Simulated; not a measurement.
Values are calculated unless marked as measured or tabulated.
The krypton ion Kr17+, configuration [Ne] 3s2 3p4 3d1 4f2 (not the ground configuration). Code: a radial shooting solver on a logarithmic mesh with Libxc functionals. Model: scalar-relativistic Kohn-Sham, r2SCAN, spin-polarised, spherical densities, finite nucleus; open shells are filled with parallel spins first; meta-GGA in the generalised Kohn-Sham scheme; Fermi nuclear charge, rms radius 4.1884 fm.

Normalised radial functions P(r) = r R(r), r in bohr:

| r | 2p down | 3p up | 3d up |
|---|---|---|---|
| 0.003701 | 0.0198 | 0.0096 | 0.0001 |
| 0.005348 | 0.0387 | 0.0187 | 0.0002 |
| 0.007665 | 0.0742 | 0.0359 | 0.0005 |
| 0.01107 | 0.1424 | 0.0688 | 0.0014 |
| 0.016 | 0.2671 | 0.1288 | 0.0040 |
| 0.02293 | 0.4778 | 0.2295 | 0.0107 |
| 0.03314 | 0.8231 | 0.3920 | 0.0284 |
| 0.04788 | 1.3168 | 0.6152 | 0.0721 |
| 0.06917 | 1.8986 | 0.8475 | 0.1716 |
| 0.09915 | 2.3567 | 0.9386 | 0.3675 |
| 0.1433 | 2.3990 | 0.6550 | 0.7097 |
| 0.207 | 1.8322 | -0.1506 | 1.1634 |
| 0.2967 | 0.9536 | -1.1555 | 1.5288 |
| 0.4286 | 0.2825 | -1.6345 | 1.5062 |
| 0.6193 | 0.0388 | -1.1483 | 0.9706 |
| 0.8948 | 0.0018 | -0.3836 | 0.3448 |
| 1.283 | 0.0000 | -0.0517 | 0.0554 |
| 1.853 | 0.0000 | -0.0018 | 0.0026 |
| 2.677 | 0.0000 | 0.0000 | 0.0000 |

2p down: eigenvalue -2333.9 eV, 0 radial nodes, <r> = 0.158 bohr, 90 % of the charge inside 0.258 bohr. 3p up: eigenvalue -757.69 eV, 1 radial node at r = 0.196 bohr, <r> = 0.463 bohr, 90 % of the charge inside 0.687 bohr. 3d up: eigenvalue -653.07 eV, 0 radial nodes, <r> = 0.424 bohr, 90 % of the charge inside 0.653 bohr.

The run behind this took 0.12 s of wall time on one thread (processor not recorded).
